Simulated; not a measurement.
A set of 12 reactions (group exchange), with CCSD(T)/CBS values in kJ/mol:

```tsv
reaction	ΔE
`C#C[SiH2]F` + `N#CC=C=O` → `C#C[SiH2]C#N` + `O=C=CF`	235.7
`CC(C)(C)C(=O)CC(=O)C(C)(C)C` + `CC1C=CCC1` → `CCC1C=CCC1` + `CC(C)C(=O)CC(=O)C(C)(C)C`	-2.1
`CC[SiH2]C` + `O[SiH2][SiH2]Cl` → `C[SiH](Cl)[SiH2]O` + `C[SiH2]C`	-60.6
`BOB` + `C=NC` → `B/C=N/C` + `BO`	102.9
`[SiH3]C([SiH3])(Cl)Cl` + `COCN` → `COC(N)[SiH3]` + `[SiH3]C(Cl)Cl`	29.0
`[F][Ti]([SH])([Cl])[Cl]` + `C#CCOC` → `C[O][Ti]([F])([SH])[Cl]` + `C#CCCl`	-16.7
`C=C(C)BC` + `OC[Se]CF` → `CB[Se]CF` + `C=C(C)CO`	-77.2
`OC(=S)[SeH]` + `[CH3][Al]([CH3])[OH]` → `[CH3][Al]([CH3])[SeH]` + `OC(O)=S`	3.5
`C=C(C)BC` + `CC#CCC` → `CBCC#CC` + `C=C(C)C`	2.7
`O[SiH2][AsH2]` + `COCC=N` → `[SiH3][AsH2]` + `COCC(=N)O`	79.2
`[SiH3][Sb]([SiH3])[Cl]` + `CCO` → `CC(O)[SiH3]` + `[SiH3][SbH][Cl]`	64.4
`OC(=S)[SeH]` + `FC[SiH3]` → `FC([SiH3])[SeH]` + `OC=S`	25.5
```

Isolated molecules relaxed with PBE0-D4/def2-TZVP; ΔE leaves out vibrations. CCSD(T)/CBS is the MP2 limit (def2-TZVPP, def2-QZVPP) plus CCSD(T) − MP2 in def2-TZVPP, frozen cores. This one scheme is used for every species. Functionals use def2-TZVPP. B3LYP here is the variant with VWN-RPA as its local correlation; programs differ in this. Elements past krypton have def2 core potentials. For As, Sb, Se, Ti outer-core shells are correlated without core-valence functions, which leaves a few kJ/mol of doubt a bond. Scalar relativity is left out up to krypton. One conformer a species, not always the lowest.

**Question.** Give the mean, mean absolute and largest difference (level minus CCSD(T)/CBS, kJ/mol) for: B3LYP-D4, ωB97X-V, B2PLYP, r2SCAN, PBE0, B3LYP, HF/def2-TZVPP, MP2/def2-TZVPP, SCS-MP2/def2-TZVPP, CCSD/def2-TZVPP, CCSD(T)/def2-TZVPP, MP2/def2-QZVPP, HF/CBS(def2), CCSD/CBS(def2). (Best estimate.)

**Answer.** The program gave:
| level | mean | mean absolute | largest |
| --- | --- | --- | --- |
| B3LYP-D4 | -0.4 | 3.0 | -9.1 |
| ωB97X-V | -3.0 | 4.1 | -13.8 |
| B2PLYP | -0.1 | 3.6 | -8.5 |
| r2SCAN | -2.3 | 6.1 | -17.0 |
| PBE0 | -4.2 | 6.4 | -18.7 |
| B3LYP | -2.0 | 4.7 | -16.5 |
| HF/def2-TZVPP | -0.9 | 9.6 | -27.8 |
| MP2/def2-TZVPP | 2.4 | 4.0 | 13.8 |
| SCS-MP2/def2-TZVPP | 1.7 | 2.7 | 6.3 |
| CCSD/def2-TZVPP | -1.3 | 2.5 | -6.3 |
| CCSD(T)/def2-TZVPP | -1.0 | 1.6 | -5.2 |
| MP2/def2-QZVPP | 3.2 | 4.5 | 15.8 |
| HF/CBS(def2) | -0.3 | 10.0 | -25.5 |
| CCSD/CBS(def2) | -0.3 | 1.9 | -3.8 |

The largest T1 diagnostic in the set is 0.026, for `[F][Ti]([SH])([Cl])[Cl]` (customary mark 0.02).

CCSD(T)/CBS is a level of theory with its own doubt, and the functionals carry their triple-zeta basis error, so these figures describe this set and don't rank the functionals.

Wall-clock times of runs on species here (5 to 33 atoms): PBE0-D4/def2-TZVPP single point (46 runs), 0.65 to 7.5 s each on 2 to 11 threads, plus one NVIDIA H100 GPU for 5 of the runs; wB97X-V/def2-TZVPP single point (46 runs), 2.1 to 18 s each on 2 to 11 threads, plus one NVIDIA H100 GPU for 5 of the runs; CCSD(T)/def2-QZVPP single point (6 runs), 8.5 to 71 s each on 2 to 4 threads, plus one NVIDIA H100 GPU for 3 of the runs; PBE0-D4/def2-TZVP vibrational analysis (31 runs), 13 s to 4.7 min each on 2 to 4 threads, plus one NVIDIA H100 GPU for one of the runs. They ran on various AMD EPYC, Arm Neoverse and Intel Xeon processors (where recorded). Some hosts and some GPUs were shared with other jobs. The program was a development build.
